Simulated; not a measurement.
System: sum formula NH4Cl, net charge 0, singlet state. 
Geometry from a B3LYP-D3(BJ)/def2-TZVP optimisation:
```
N
H 1 1.0138
H 1 1.0138 2 108.24
H 1 1.0138 2 108.24 3 -117.11
H 1 1.7322 2 110.67 4 -121.45
Cl 5 1.3422 2 155.59 1 180.00
```

Basis-set convergence of Hartree-Fock and MP2 correlation energies (hartree) with the program. Valence correlation only, unless marked. No spin-orbit coupling. No relativistic terms.

| basis | functions | E(HF) | E(corr, MP2) |
|---|---|---|---|
| cc-pV(D+d)Z | 57 | -516.29835 | -0.34235 |
| cc-pV(T+d)Z | 125 | -516.33330 | -0.44623 |
| cc-pV(Q+d)Z | 239 | -516.34147 | -0.48294 |

Extrapolating the two largest sets (X = 3 and 4) as X^-3: E(corr) = (64·(-0.48294) - 27·(-0.44623))/37 = -0.5097 Eh, an estimate of the basis-set limit. The largest set recovers 94.7 % of it, the smallest 67.2 %.
